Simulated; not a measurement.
Species: Cn. Configuration: [Rn] 5f14 6d10 7p2 (a chosen configuration; the ground configuration is not known). Calculated with a radial shooting solver on a logarithmic mesh with Libxc functionals: scalar-relativistic Kohn-Sham, PBEsol, spin-polarised, spherical densities, point nucleus; open shells are filled with parallel spins first (spin-orbit coupling, left out, can overturn this in heavy ions).

Unscreened Slater integrals over Kohn-Sham orbitals (cm^-1). They are taken over the spin-up orbitals. Empty in this configuration: 7s.

| integral | value |
|---|---|
| F0(7p,7p) | 52073 |
| F2(7p,7p) | 27767 |
| F0(7p,6d) | 64770 |
| F2(7p,6d) | 20635 |
| G1(7p,6d) | 10437 |
| G3(7p,6d) | 7822.9 |
| F0(7p,6p) | 66886 |
| F2(7p,6p) | 13259 |
| G0(7p,6p) | 1858.7 |
| G2(7p,6p) | 2566.4 |
| F0(7p,5f) | 68468 |
| F2(7p,5f) | 7401.8 |
| G2(7p,5f) | 1508.0 |
| G4(7p,5f) | 1369.5 |
| F0(7p,7s) | 61770 |
| G1(7p,7s) | 28095 |
| F0(6d,6d) | 116330 |
| F2(6d,6d) | 61237 |
| F4(6d,6d) | 40821 |
| F0(6d,6p) | 134930 |
| F2(6d,6p) | 65382 |
| G1(6d,6p) | 72831 |
| G3(6d,6p) | 45845 |
| F0(6d,5f) | 146910 |
| F2(6d,5f) | 42831 |
| F4(6d,5f) | 21122 |
| G1(6d,5f) | 13950 |
| G3(6d,5f) | 12712 |
| G5(6d,5f) | 10317 |
| F0(6d,7s) | 94863 |
| G2(6d,7s) | 33789 |
| F0(6p,6p) | 169340 |
| F2(6p,6p) | 92779 |
| F0(6p,5f) | 198800 |
| F2(6p,5f) | 80227 |
| G2(6p,5f) | 37883 |
| G4(6p,5f) | 30407 |
| F0(6p,7s) | 102570 |
| G1(6p,7s) | 11934 |
| F0(5f,5f) | 278830 |
| F2(5f,5f) | 142360 |
| F4(5f,5f) | 95095 |
| F6(5f,5f) | 70758 |
| F0(5f,7s) | 107680 |
| G3(5f,7s) | 4426.9 |
| F0(7s,7s) | 84088 |

Derived for the open shells (J is the average intra-shell exchange parameter used in DFT+U). 7p: J = F2/5 = 5553 cm^-1.

Timing: the run behind this took 0.57 s on one thread (processor not recorded).
